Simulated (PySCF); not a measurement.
PySCF job for C₂H₇Si, SMILES C[SiH]C, multiplicity 2, PBE/def2-TZVPD. The structure is a stationary point at PBE0-D3(BJ)/def2-SVP. The isomer is the one that the SMILES or the coordinates give; other isomers of the formula were not compared.

```python
import numpy as np
from pyscf import gto, scf, dft, lo
from pyscf.data import radii
from pyscf.prop.polarizability import uks as pol

mol = gto.M(
    atom='''
    C     0.04202033    0.46800088   -1.56111199
    Si   -0.13359745   -0.57524851    0.00000000
    C     0.04202033    0.46800089    1.56111198
    H     1.03093348    0.95702993   -1.59184811
    H    -0.05940442   -0.15008827   -2.46586329
    H    -0.72672233    1.25524450   -1.59781784
    H     0.87650680   -1.68690383   -0.00000000
    H     1.03093349    0.95702994    1.59184811
    H    -0.05940442   -0.15008827    2.46586329
    H    -0.72672233    1.25524450    1.59781784
    ''',
    basis='def2-TZVPD',
    charge=0,
    spin=1,
    max_memory=1600,
    verbose=4,
)
mf = dft.UKS(mol, xc='pbe').density_fit(auxbasis='def2-universal-jkfit')
mf.grids.level = 3
mf.conv_tol = 1e-10
mf.max_cycle = 100
mf.kernel()
fine, coarse = mf.grids, dft.Grids(mol).set(level=1).build(with_non0tab=True)
for _ in range(3):  # follow internal instabilities
    mf.grids = coarse
    mo, _, stable, _ = mf.stability(return_status=True, nroots=4)
    mf.grids = fine
    if stable:
        break
    mf.kernel(mf.make_rdm1(mo, mf.mo_occ))
mf.analyze()

# [left out here: the lines that compute and print the populations, bond orders and multipoles]
```

It prints:

```
PySCF version 2.14.0

[INPUT] verbose = 4
[INPUT] num. atoms = 10
[INPUT] num. electrons = 33
[INPUT] charge = 0
[INPUT] spin (= nelec alpha-beta = 2S) = 1
[INPUT] symmetry False subgroup None
[INPUT] Mole.unit = angstrom
[INPUT] Symbol           X                Y                Z      unit          X                Y                Z       unit  Magmom
[INPUT]  1 C      0.042020330000   0.468000880000  -1.561111990000 AA    0.079406915364   0.884393489255  -2.950074110875 Bohr   0.0
[INPUT]  2 Si    -0.133597450000  -0.575248510000   0.000000000000 AA   -0.252462591440  -1.087062137464   0.000000000000 Bohr   0.0
[INPUT]  3 C      0.042020330000   0.468000890000   1.561111980000 AA    0.079406915364   0.884393508153   2.950074091977 Bohr   0.0
[INPUT]  4 H      1.030933480000   0.957029930000  -1.591848110000 AA    1.948181929845   1.808524460712  -3.008156959807 Bohr   0.0
[INPUT]  5 H     -0.059404420000  -0.150088270000  -2.465863290000 AA   -0.112258084389  -0.283625724810  -4.659806278719 Bohr   0.0
[INPUT]  6 H     -0.726722330000   1.255244500000  -1.597817840000 AA   -1.373306172306   2.372068324367  -3.019438114544 Bohr   0.0
[INPUT]  7 H      0.876506800000  -1.686903830000   0.000000000000 AA    1.656357798319  -3.187786237180   0.000000000000 Bohr   0.0
[INPUT]  8 H      1.030933490000   0.957029940000   1.591848110000 AA    1.948181948742   1.808524479609   3.008156959807 Bohr   0.0
[INPUT]  9 H     -0.059404420000  -0.150088270000   2.465863290000 AA   -0.112258084389  -0.283625724810   4.659806278719 Bohr   0.0
[INPUT] 10 H     -0.726722330000   1.255244500000   1.597817840000 AA   -1.373306172306   2.372068324367   3.019438114544 Bohr   0.0

nuclear repulsion = 104.850053167819
number of shells = 76
number of NR pGTOs = 250
number of NR cGTOs = 180
basis = def2-TZVPD
ecp = {}


[settings echo left out]
init E= -369.466308655321
  alpha nocc = 17  HOMO = -0.170388670299864  LUMO = -0.0323510817411323
  beta  nocc = 16  HOMO = -0.348907359805895  LUMO = -0.170388670299875

WARN: HOMO -0.170388670299864 >= LUMO -0.170388670299875

cycle= 1 E= -369.554543739618  delta_E= -0.0882  |g|= 0.425  |ddm|=  1.9
  alpha nocc = 17  HOMO = -0.136973281009702  LUMO = 0.0148574935287496
  beta  nocc = 16  HOMO = -0.18131274960113  LUMO = -0.0799176873299849
  HOMO = -0.13697328101  LUMO = -0.07991768733  gap/eV = 1.55256
cycle= 2 E= -369.397624072684  delta_E= 0.157  |g|= 0.667  |ddm|= 0.842
  alpha nocc = 17  HOMO = -0.160559873299672  LUMO = -0.00991296263150808
  beta  nocc = 16  HOMO = -0.273853746384184  LUMO = -0.100140168808721
  HOMO = -0.1605598733  LUMO = -0.100140168809  gap/eV = 1.64410
cycle= 3 E= -369.646925239108  delta_E= -0.249  |g|= 0.0415  |ddm|= 0.526
  alpha nocc = 17  HOMO = -0.163852999290388  LUMO = -0.00766175410202312
  beta  nocc = 16  HOMO = -0.275667827883914  LUMO = -0.100472452937858
  HOMO = -0.16385299929  LUMO = -0.100472452938  gap/eV = 1.72467
cycle= 4 E= -369.648024707286  delta_E= -0.0011  |g|= 0.0149  |ddm|= 0.0704
  alpha nocc = 17  HOMO = -0.163544811955823  LUMO = -0.00834390757874977
  beta  nocc = 16  HOMO = -0.275950707045098  LUMO = -0.0989838582623186
  HOMO = -0.163544811956  LUMO = -0.0989838582623  gap/eV = 1.75679
cycle= 5 E= -369.648188094997  delta_E= -0.000163  |g|= 0.00225  |ddm|= 0.02
  alpha nocc = 17  HOMO = -0.163290029366053  LUMO = -0.00828131366712522
  beta  nocc = 16  HOMO = -0.275866710431734  LUMO = -0.0984458437318487
  HOMO = -0.163290029366  LUMO = -0.0984458437318  gap/eV = 1.76450
cycle= 6 E= -369.648191246867  delta_E= -3.15e-06  |g|= 0.000533  |ddm|= 0.0045
  alpha nocc = 17  HOMO = -0.163442256311374  LUMO = -0.00828101801279983
  beta  nocc = 16  HOMO = -0.275909739278397  LUMO = -0.0984887374383732
  HOMO = -0.163442256311  LUMO = -0.0984887374384  gap/eV = 1.76748
cycle= 7 E= -369.648191428668  delta_E= -1.82e-07  |g|= 0.000248  |ddm|= 0.00135
  alpha nocc = 17  HOMO = -0.163401317871983  LUMO = -0.00828062080936967
  beta  nocc = 16  HOMO = -0.275880447929579  LUMO = -0.0984338639826845
  HOMO = -0.163401317872  LUMO = -0.0984338639827  gap/eV = 1.76785
cycle= 8 E= -369.648191466968  delta_E= -3.83e-08  |g|= 3.43e-05  |ddm|= 0.000407
  alpha nocc = 17  HOMO = -0.163410386176889  LUMO = -0.00828098710913347
  beta  nocc = 16  HOMO = -0.275887822119813  LUMO = -0.0984381762593713
  HOMO = -0.163410386177  LUMO = -0.0984381762594  gap/eV = 1.76798
cycle= 9 E= -369.648191467915  delta_E= -9.47e-10  |g|= 8.89e-06  |ddm|= 8.54e-05
  alpha nocc = 17  HOMO = -0.163407701828575  LUMO = -0.00828016300769559
  beta  nocc = 16  HOMO = -0.275886178502418  LUMO = -0.0984350631882087
  HOMO = -0.163407701829  LUMO = -0.0984350631882  gap/eV = 1.76800
cycle= 10 E= -369.64819146798  delta_E= -6.56e-11  |g|= 3.29e-06  |ddm|= 2.62e-05
  alpha nocc = 17  HOMO = -0.163408825244687  LUMO = -0.00828029960786507
  beta  nocc = 16  HOMO = -0.275886779393158  LUMO = -0.0984362291154781
  HOMO = -0.163408825245  LUMO = -0.0984362291155  gap/eV = 1.76799
[...]
pop of  1 Si 6py       0.00005 | 0.00005
pop of  1 Si 6pz       0.00007 | 0.00008
pop of  1 Si 3dxy      0.00518 | 0.00314
pop of  1 Si 3dyz      0.00264 | 0.00293
pop of  1 Si 3dz^2     0.00367 | 0.00210
pop of  1 Si 3dxz      0.00070 | 0.00078
pop of  1 Si 3dx2-y2    0.00152 | 0.00084
pop of  1 Si 4dxy      0.00066 | 0.00064
pop of  1 Si 4dyz      0.00050 | 0.00054
pop of  1 Si 4dz^2     0.00095 | 0.00097
pop of  1 Si 4dxz      0.00040 | 0.00038
pop of  1 Si 4dx2-y2    0.00012 | 0.00012
pop of  1 Si 5dxy      0.00046 | 0.00014
pop of  1 Si 5dyz      0.00029 | 0.00031
pop of  1 Si 5dz^2     0.00025 | 0.00023
pop of  1 Si 5dxz      0.00002 | 0.00002
pop of  1 Si 5dx2-y2    0.00002 | 0.00001
pop of  1 Si 4f-3      0.00006 | 0.00005
pop of  1 Si 4f-2      0.00000 | 0.00006
pop of  1 Si 4f-1      0.00032 | 0.00022
pop of  1 Si 4f+0      0.00002 | 0.00006
pop of  1 Si 4f+1      0.00007 | 0.00006
pop of  1 Si 4f+2      0.00004 | 0.00002
pop of  1 Si 4f+3      0.00008 | 0.00016
pop of  2 C 1s        0.99992 | 0.99992
pop of  2 C 2s        0.54336 | 0.54200
pop of  2 C 3s        0.00096 | 0.00077
pop of  2 C 4s        0.00153 | 0.00118
pop of  2 C 5s        0.00034 | 0.00007
pop of  2 C 6s        0.00019 | 0.00010
pop of  2 C 2px       0.56684 | 0.56587
pop of  2 C 2py       0.58123 | 0.57706
pop of  2 C 2pz       0.59725 | 0.59519
pop of  2 C 3px       0.00049 | 0.00037
pop of  2 C 3py       0.00050 | 0.00045
pop of  2 C 3pz       0.00052 | 0.00054
pop of  2 C 4px       0.00007 | 0.00004
pop of  2 C 4py       0.00011 | 0.00013
pop of  2 C 4pz       0.00008 | 0.00008
pop of  2 C 3dxy      0.00039 | 0.00032
pop of  2 C 3dyz      0.00040 | 0.00041
pop of  2 C 3dz^2     0.00022 | 0.00023
pop of  2 C 3dxz      0.00007 | 0.00010
pop of  2 C 3dx2-y2    0.00021 | 0.00022
pop of  2 C 4dxy      0.00020 | 0.00020
pop of  2 C 4dyz      0.00015 | 0.00015
pop of  2 C 4dz^2     0.00023 | 0.00023
pop of  2 C 4dxz      0.00011 | 0.00010
pop of  2 C 4dx2-y2    0.00008 | 0.00007
pop of  2 C 5dxy      0.00032 | 0.00003
pop of  2 C 5dyz      0.00015 | 0.00012
pop of  2 C 5dz^2     0.00008 | 0.00004
pop of  2 C 5dxz      0.00007 | 0.00006
pop of  2 C 5dx2-y2    0.00010 | 0.00007
pop of  2 C 4f-3      0.00033 | 0.00030
pop of  2 C 4f-2      0.00002 | 0.00001
pop of  2 C 4f-1      0.00062 | 0.00060
pop of  2 C 4f+0      0.00001 | 0.00001
pop of  2 C 4f+1      0.00007 | 0.00002
pop of  2 C 4f+2      0.00002 | 0.00001
pop of  2 C 4f+3      0.00010 | 0.00010
pop of  3 H 1s        0.44566 | 0.41662
pop of  3 H 2s        0.00211 | 0.00138
pop of  3 H 3s        0.00123 | 0.00112
pop of  3 H 2px       0.00023 | 0.00022
pop of  3 H 2py       0.00014 | 0.00013
pop of  3 H 2pz       0.00011 | 0.00010
pop of  3 H 3px       0.00015 | 0.00005
pop of  3 H 3py       0.00016 | 0.00015
pop of  3 H 3pz       0.00021 | 0.00018
pop of  4 H 1s        0.42802 | 0.42855
pop of  4 H 2s        0.00165 | 0.00155
pop of  4 H 3s        0.00116 | 0.00114
pop of  4 H 2px       0.00001 | 0.00001
pop of  4 H 2py       0.00009 | 0.00009
pop of  4 H 2pz       0.00028 | 0.00028
pop of  4 H 3px       0.00015 | 0.00013
pop of  4 H 3py       0.00020 | 0.00018
pop of  4 H 3pz       0.00005 | 0.00004
pop of  5 H 1s        0.43057 | 0.43064
pop of  5 H 2s        0.00164 | 0.00153
pop of  5 H 3s        0.00115 | 0.00113
pop of  5 H 2px       0.00013 | 0.00013
pop of  5 H 2py       0.00018 | 0.00018
pop of  5 H 2pz       0.00008 | 0.00008
pop of  5 H 3px       0.00013 | 0.00012
pop of  5 H 3py       0.00007 | 0.00006
pop of  5 H 3pz       0.00020 | 0.00018
pop of  6 H 1s        0.54680 | 0.53614
pop of  6 H 2s        0.00124 | 0.00120
pop of  6 H 3s        0.00032 | 0.00024
pop of  6 H 2px       0.00046 | 0.00066
pop of  6 H 2py       0.00086 | 0.00070
pop of  6 H 2pz       0.00013 | 0.00010
pop of  6 H 3px       0.00043 | 0.00028
pop of  6 H 3py       0.00021 | 0.00015
pop of  6 H 3pz       0.00032 | 0.00029
pop of  7 H 1s        0.44566 | 0.41662
pop of  7 H 2s        0.00211 | 0.00138
pop of  7 H 3s        0.00123 | 0.00112
pop of  7 H 2px       0.00023 | 0.00022
pop of  7 H 2py       0.00014 | 0.00013
pop of  7 H 2pz       0.00011 | 0.00010
pop of  7 H 3px       0.00015 | 0.00005
pop of  7 H 3py       0.00016 | 0.00015
pop of  7 H 3pz       0.00021 | 0.00018
pop of  8 H 1s        0.42802 | 0.42855
pop of  8 H 2s        0.00165 | 0.00155
pop of  8 H 3s        0.00116 | 0.00114
pop of  8 H 2px       0.00001 | 0.00001
pop of  8 H 2py       0.00009 | 0.00009
pop of  8 H 2pz       0.00028 | 0.00028
pop of  8 H 3px       0.00015 | 0.00013
pop of  8 H 3py       0.00020 | 0.00018
pop of  8 H 3pz       0.00005 | 0.00004
pop of  9 H 1s        0.43057 | 0.43064
pop of  9 H 2s        0.00164 | 0.00153
pop of  9 H 3s        0.00115 | 0.00113
pop of  9 H 2px       0.00013 | 0.00013
pop of  9 H 2py       0.00018 | 0.00018
pop of  9 H 2pz       0.00008 | 0.00008
pop of  9 H 3px       0.00013 | 0.00012
pop of  9 H 3py       0.00007 | 0.00006
pop of  9 H 3pz       0.00020 | 0.00018
In total            17.00000 | 16.00000
 [note: PySCF takes these on meta-Lowdin orbitals]
 ** Mulliken atomic charges   ( Nelec_alpha | Nelec_beta ) **
charge of  0C =     -0.58452  (     3.29736      3.28717 )
charge of  1Si =      0.46306  (     7.22301      6.31393 )
charge of  2C =     -0.58452  (     3.29736      3.28717 )
charge of  3H =      0.13004  (     0.45000      0.41996 )
charge of  4H =      0.13641  (     0.43161      0.43198 )
charge of  5H =      0.13180  (     0.43415      0.43405 )
charge of  6H =     -0.09051  (     0.55075      0.53975 )
charge of  7H =      0.13004  (     0.45000      0.41996 )
charge of  8H =      0.13641  (     0.43161      0.43198 )
charge of  9H =      0.13180  (     0.43415      0.43405 )
Dipole moment(X, Y, Z, Debye):  0.22464,  0.91645,  0.00000
Mulliken charges [-0.597  -0.0473 -0.597   0.1996  0.2032  0.2192 -0.0026  0.1996  0.2032
  0.2192] spin [ 0.0268  0.8641  0.0268  0.0378 -0.013  -0.0066  0.0458  0.0378 -0.013
 -0.0066]
lowdin charges [-0.3197  0.6158 -0.3197  0.0234  0.0126  0.0182 -0.0848  0.0234  0.0126
  0.0182] spin [0.1104 0.661  0.1104 0.0195 0.0023 0.0029 0.0689 0.0195 0.0023 0.0029]
meta_lowdin charges [-0.5845  0.4631 -0.5845  0.13    0.1364  0.1318 -0.0905  0.13    0.1364
  0.1318] spin [ 1.020e-02  9.091e-01  1.020e-02  3.000e-02 -4.000e-04  1.000e-04
  1.100e-02  3.000e-02 -4.000e-04  1.000e-04]
bond order C1-Si2: Mayer 1.007, Wiberg (Lowdin) 1.252
bond order C1-C3: Mayer 0.015, Wiberg (Lowdin) 0.221
bond order Si2-C3: Mayer 1.007, Wiberg (Lowdin) 1.252
bond order C1-H4: Mayer 0.942, Wiberg (Lowdin) 0.947
bond order Si2-H4: Mayer 0.076, Wiberg (Lowdin) 0.168
bond order C1-H5: Mayer 0.972, Wiberg (Lowdin) 0.961
bond order Si2-H5: Mayer 0.025, Wiberg (Lowdin) 0.168
bond order H4-H5: Mayer 0.028, Wiberg (Lowdin) 0.130
bond order C1-H6: Mayer 0.949, Wiberg (Lowdin) 0.956
bond order Si2-H6: Mayer 0.041, Wiberg (Lowdin) 0.166
bond order H4-H6: Mayer 0.031, Wiberg (Lowdin) 0.128
bond order H5-H6: Mayer 0.028, Wiberg (Lowdin) 0.131
bond order C1-H7: Mayer 0.025, Wiberg (Lowdin) 0.167
bond order Si2-H7: Mayer 0.978, Wiberg (Lowdin) 0.928
bond order C3-H7: Mayer 0.025, Wiberg (Lowdin) 0.167
bond order Si2-H8: Mayer 0.076, Wiberg (Lowdin) 0.168
bond order C3-H8: Mayer 0.942, Wiberg (Lowdin) 0.947
bond order Si2-H9: Mayer 0.025, Wiberg (Lowdin) 0.168
bond order C3-H9: Mayer 0.972, Wiberg (Lowdin) 0.961
bond order H8-H9: Mayer 0.028, Wiberg (Lowdin) 0.130
bond order Si2-H10: Mayer 0.041, Wiberg (Lowdin) 0.166
bond order C3-H10: Mayer 0.949, Wiberg (Lowdin) 0.956
bond order H8-H10: Mayer 0.031, Wiberg (Lowdin) 0.128
bond order H9-H10: Mayer 0.028, Wiberg (Lowdin) 0.131
dipole / D [0.2246 0.9164 0.    ] traceless quadrupole (Buckingham) / D A [[-0.4802 -0.4597 -0.    ]
 [-0.4597 -1.2643  0.    ]
 [-0.      0.      1.7445]]
ESP charges [-0.5563  0.1196 -0.5563  0.1854  0.1532  0.173  -0.0304  0.1854  0.1532
  0.173 ]
Isotropic polarizability 61.9092419523
Polarizability anisotropy 12.734180608
```

The calculation finished and met its thresholds.
